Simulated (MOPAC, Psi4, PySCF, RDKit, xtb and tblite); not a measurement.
Conformational energy of SMILES [SiH3]CC[SiH3] (C₂H₁₀Si₂). Scanned: dihedral Si1–C2–C3–Si4; all other coordinates were relaxed at GFN2-xTB. Points at φ and −φ are mirror images.

Geometry of the scan point at -20° (Å):
```
14

Si     2.3895    -0.2710     0.1272
C      0.5820     0.0907    -0.3438
C     -0.5267    -0.1834     0.6866
Si    -0.1726    -1.3725     2.1290
H      3.2198     0.0952    -1.0258
H      2.5706    -1.6937     0.4187
H      2.8021     0.5361     1.2779
H      0.5029     1.1256    -0.6846
H      0.3780    -0.5193    -1.2298
H     -1.4252    -0.5171     0.1623
H     -0.8019     0.7704     1.1485
H      0.9180    -0.8625     2.9608
H     -1.3964    -1.4539     2.9344
H      0.1538    -2.7122     1.6347
```

Computed with: GFN2-xTB (xtb and tblite); MMFF94 // GFN2-xTB (RDKit); PBE/def2-TZVP // GFN2-xTB (Psi4); PBE-D3(BJ)/def2-TZVP // GFN2-xTB (Psi4); UFF // GFN2-xTB (RDKit); AM1, restricted, heats of formation // GFN2-xTB (MOPAC); PM7, restricted, heats of formation // GFN2-xTB (MOPAC); RKS-B3LYP/6-31G* = restricted B3LYP/6-31G*, spherical d // GFN2-xTB (PySCF 2.14.0); RMP2/6-31G* = PySCF with restricted MP2 (frozen core)/6-31G*, spherical d // GFN2-xTB; RKS-M06-2X/6-31G* = restricted M06-2X/6-31G*, spherical d // GFN2-xTB (PySCF 2.14.0); RKS-B3LYP/LANL2DZ = restricted B3LYP/LANL2DZ, with its core potentials past Ne // GFN2-xTB (PySCF).

Least-squares fit of E(φ) = a0 + Σ (a_n cos nφ + b_n sin nφ), n = 1 to 4, to the 18 scan points, in kcal/mol above the lowest point of each profile (levels whose profile four harmonics don't fit are not listed):

```csv
method,a0,a1,b1,a2,b2,a3,b3,a4,b4,rms of fit
GFN2-xTB,1.95,1.10,0.00,0.53,0.00,1.41,0.00,0.00,0.00,0.07
MMFF94,3.03,2.30,0.00,2.02,0.00,2.29,0.00,-0.32,0.00,0.09
PBE/def2-TZVP,1.87,1.16,0.00,0.41,0.00,1.19,0.00,0.08,0.00,0.11
PBE-D3(BJ)/def2-TZVP,1.65,0.92,0.00,0.43,0.00,1.23,0.00,0.09,0.00,0.12
UFF,3.82,2.82,0.00,1.58,0.00,2.46,0.00,-0.20,0.00,0.06
AM1,1.23,1.31,0.00,1.15,0.00,0.68,0.00,-0.05,0.00,0.03
PM7,1.52,1.04,0.00,1.05,0.00,0.83,0.00,-0.30,0.00,0.06
RKS-B3LYP/6-31G*,2.30,1.42,0.00,0.42,0.00,1.35,0.00,0.06,0.00,0.10
RMP2/6-31G*,2.34,1.39,0.00,0.61,0.00,1.63,0.00,0.09,0.00,0.15
RKS-M06-2X/6-31G*,1.90,0.92,0.00,0.41,0.00,1.45,0.00,0.10,0.00,0.14
RKS-B3LYP/LANL2DZ,2.03,1.34,0.00,0.61,0.00,1.33,0.00,0.04,0.00,0.06
```

MMFF94 has few fitted parameters for silicon.
